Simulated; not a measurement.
Neutral palladium, 46 electrons, occupied as [Kr] 4d10.

All-electron calculation, non-relativistic Kohn-Sham, PBE, spin-polarised, spherical densities, point nucleus; relativity is left out, which matters for an element this heavy. Program: a radial shooting solver on a logarithmic mesh with Libxc functionals.

Energy parts (hartree):
| part | energy |
|---|---|
| total | -4939.79345 |
| kinetic | 4937.64328 |
| electron-nucleus | -11768.81003 |
| Hartree | 2032.23864 |
| exchange-correlation | -140.86533 |

Orbitals (lengths in bohr, moments of r in powers of bohr; <r^-3> diverges for s and p1/2):
| orbital | occ. | eigenvalue (hartree) | <1/r> | <r^2> | <r^-3> |
|---|---|---|---|---|---|
| 1s | 2 | -861.1867 | 45.48 | 0.001466 | - |
| 2s | 2 | -123.2190 | 10.33 | 0.02430 | - |
| 2p | 6 | -114.4429 | 10.33 | 0.01839 | 3098 |
| 3s | 2 | -22.09573 | 3.658 | 0.1754 | - |
| 3p | 6 | -18.58895 | 3.573 | 0.1712 | 538.4 |
| 3d | 10 | -12.11705 | 3.416 | 0.1522 | 83.21 |
| 4s | 2 | -2.88741 | 1.398 | 1.084 | - |
| 4p | 6 | -1.80954 | 1.277 | 1.287 | 85.48 |
| 4d | 10 | -0.15106 | 0.8892 | 3.183 | 6.781 |

The highest occupied level is 4d at -4.111 eV. The density falls to 0.001 e/bohr^3 at r = 4.05 bohr. The electron density at the nucleus is 6.821e+04 e/bohr^3.

The run behind this took 0.2 s of wall time on one thread (processor not recorded).
